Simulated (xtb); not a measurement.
Intended: HCl₂HfO (SMILES [OH][Hf+]([Cl])[Cl]), charge +1, singlet, at a GFN2-xTB geometry (such geometries of metal compounds can be far from the true shape) (the multiplicity is a formal guess), GFN2-xTB run with xtb.

The xtb input:
```
$ xtb mol.xyz --gfn 2 --json

# file mol.xyz
5

Hf     0.26280471    -0.17464589    -0.07919934
Cl    -1.76570135    -0.97875422     0.31701367
Cl    -0.15420920     1.91089525    -0.70771294
O      1.43090844    -0.32471141     1.33459555
H      2.26927275    -0.67420235     1.66747574

# file .CHRG
2
```

It wrote (shortened):

```
   ID    Z sym.   atoms
    1   72 Hf     1
    2   17 Cl     2, 3
    3    8 O      4
    4    1 H      5

           -------------------------------------------------
          |                Calculation Setup                |
           -------------------------------------------------

           -------------------------------------------------
          |                 G F N 2 - x T B                 |
           -------------------------------------------------

          ...................................................
          :                      SETUP                      :
          :.................................................:
          :  # basis functions                  35          :
          :  # atomic orbitals                  32          :
          :  # shells                           12          :
          :  # electrons                        23          :
          :  max. iterations                   250          :
          :  Hamiltonian                  GFN2-xTB          :
          :  restarted?                      false          :
          :  GBSA solvation                  false          :
          :  PC potential                    false          :
          :  electronic temp.          300.0000000     K    :
          :  accuracy                    1.0000000          :
          :  -> integral cutoff          0.2500000E+02      :
          :  -> integral neglect         0.1000000E-07      :
          :  -> SCF convergence          0.1000000E-05 Eh   :
          :  -> wf. convergence          0.1000000E-03 e    :
          :  Broyden damping             0.4000000          :
          :  net charge                          2          :
          :  unpaired electrons                  0          :
          ...................................................

 iter      E             dE          RMSdq      gap      omega  full diag
   1      8.2806565  0.828066E+01  0.532E+01    0.55       0.0  T
   2    -10.4369013 -0.187176E+02  0.301E+01    7.44       1.0  T
   3    -11.7665588 -0.132966E+01  0.227E+01   11.39       1.0  T
   4    -12.9753117 -0.120875E+01  0.206E+01    7.82       1.0  T
   5    -12.7615365  0.213775E+00  0.201E+01    8.34       1.0  T
   6    -12.5683308  0.193206E+00  0.183E+01    9.02       1.0  T
   7    -13.9289961 -0.136067E+01  0.976E+00    4.14       1.0  T
   8    -14.0332934 -0.104297E+00  0.772E+00    3.58       1.0  T
[...]
         :: total energy             -14.071473072728 Eh    ::
[...]
        32                          0.0995114               2.7078
      -------------------------------------------------------------
                  HL-Gap            0.1347246 Eh            3.6660 eV
             Fermi-level           -0.8224555 Eh          -22.3802 eV

     #   Z          covCN         q      C6AA      α(0)
     1  72 Hf       2.175     1.109   555.282    64.583
     2  17 Cl       0.732     0.390    88.026    14.351
     3  17 Cl       0.732     0.390    88.026    14.351
     4   8 O        1.503    -0.358    20.165     6.056
     5   1 H        0.819     0.468     0.376     0.963

 Mol. C6AA /au·bohr⁶  :       2148.517174
 Mol. C8AA /au·bohr⁸  :     220608.725950
 Mol. α(0) /au        :        100.302892

Wiberg/Mayer (AO) data.
largest (>0.10) Wiberg bond orders for each atom

 ---------------------------------------------------------------------------
     #   Z sym  total        # sym  WBO       # sym  WBO       # sym  WBO
 ---------------------------------------------------------------------------
     1  72 Hf   3.726 --     4 O    1.266     2 Cl   1.210     3 Cl   1.210
     2  17 Cl   1.718 --     1 Hf   1.210     3 Cl   0.306     4 O    0.197
     3  17 Cl   1.718 --     1 Hf   1.210     2 Cl   0.306     4 O    0.197
     4   8 O    2.393 --     1 Hf   1.266     5 H    0.733     2 Cl   0.197
                             3 Cl   0.197
     5   1 H    0.781 --     4 O    0.733
 ---------------------------------------------------------------------------

Topologies differ in total number of bonds
Writing topology from bond orders to xtbtopo.mol

molecular dipole:
                 x           y           z       tot (Debye)
 q only:        0.174      -0.055       0.118
   full:        0.229      -0.252      -0.350       1.242
molecular quadrupole (traceless):
                xx          xy          yy          xz          yz          zz
 q only:        5.438      -0.219       0.234       4.757      -5.381      -5.672
  q+dip:        6.118       0.112       1.515       3.963      -6.264      -7.633
   full:        5.201      -0.027       1.478       2.920      -5.166      -6.679

           -------------------------------------------------
          | TOTAL ENERGY              -14.071473072728 Eh   |
          | GRADIENT NORM               0.033806998892 Eh/α |
          | HOMO-LUMO GAP               3.666042408947 eV   |
           -------------------------------------------------

normal termination of xtb
```

Q: Why isn't this the intended calculation, and what should change?

A: A .CHRG file left from another job sets the charge, as no --chrg was typed. The run ends without an error, but with the wrong result: -14.07147 Eh against -14.81316 Eh for the correct input (465.4 kcal/mol). Signs: gap 3.67 eV in place of 2.98 eV; gradient norm 0.034 Eh/bohr in place of 0.000 Eh/bohr. Mend: delete the file or type --chrg.
```diff
-$ xtb mol.xyz --gfn 2 --json
+$ xtb mol.xyz --gfn 2 --chrg 1 --uhf 0 --json
-# file .CHRG
-2
-
```
